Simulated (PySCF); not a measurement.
Several molecules and their computed UV-vis stick spectra, shuffled. Level of theory: TDDFT PBE0/def2-SVPD, vertical, gas phase, core orbitals frozen in the response in PySCF 2.14.0, density-fitted response routines. Geometries: GFN2-xTB; one conformer of each isolated species. Triplets are in the Tamm–Dancoff approximation.

A. `O=[P@H]1CC=C([SiH3])C1`
B. `C=Cc1cpc(Cl)o1`
C. `C=C=CCF`

Lowest singlet levels (six at most, fewer where fewer were computed) with oscillator strengths:

1. 285 nm (f 0.252); 256 nm (f 0.078); 218 nm (f 0.003); 216 nm (f 0.001); 210 nm (f 0.000); 208 nm (f 0.551); T1 2.63 eV
2. 208 nm (f 0.000); 200 nm (f 0.000); 172 nm (f 0.026); 166 nm (f 0.007); 164 nm (f 0.201); 157 nm (f 0.810); T1 4.60 eV
3. 212 nm (f 0.012); 202 nm (f 0.024); 186 nm (f 0.219); 184 nm (f 0.010); 180 nm (f 0.004); 175 nm (f 0.029); T1 4.15 eV

**Question.** Match each spectrum to its molecule.

**Answer.** 1 = B, 2 = C, 3 = A.
- A: S1 at 5.84 eV, HOMO→LUMO (93%); Löwdin shares by element: HOMO oxygen 49%, carbon 19% or more, phosphorus 12% (atoms not listed hold the other 19%); LUMO carbon 67% or more, silicon 9% (atoms not listed hold the other 24%); HOMO -7.72 and LUMO -0.67 eV.
- B: S1 at 4.35 eV, HOMO→LUMO (98%); Löwdin shares by element: HOMO carbon 35% or more, phosphorus 16%, chlorine 13% (atoms not listed hold the other 36%); LUMO carbon 35% or more, phosphorus 13%, oxygen 12% (atoms not listed hold the other 40%); HOMO -6.45 and LUMO -1.62 eV; point group Cs, 1 of its 6 listed states under f = 0.0005.
- C: S1 at 5.96 eV, HOMO→LUMO+1 (66%), HOMO-1→LUMO (31%); Löwdin shares by element: HOMO carbon 84% (atoms not listed hold the other 16%); LUMO carbon 76% (atoms not listed hold the other 24%); HOMO -7.89 and LUMO -0.04 eV.
A and C have S1 within 0.13 eV of each other; their strongest listed levels stand at 6.65 eV (f 0.219) and 7.89 eV (f 0.810).

Timing: 3 timed runs behind this (TDDFT PBE0/def2-SVPD; inputs of 10 to 16 atoms) took 9.2 s to 1.7 min of wall time each, on one thread of Arm Neoverse V1 (where recorded). Some hosts were shared with other jobs, which can slow a run.
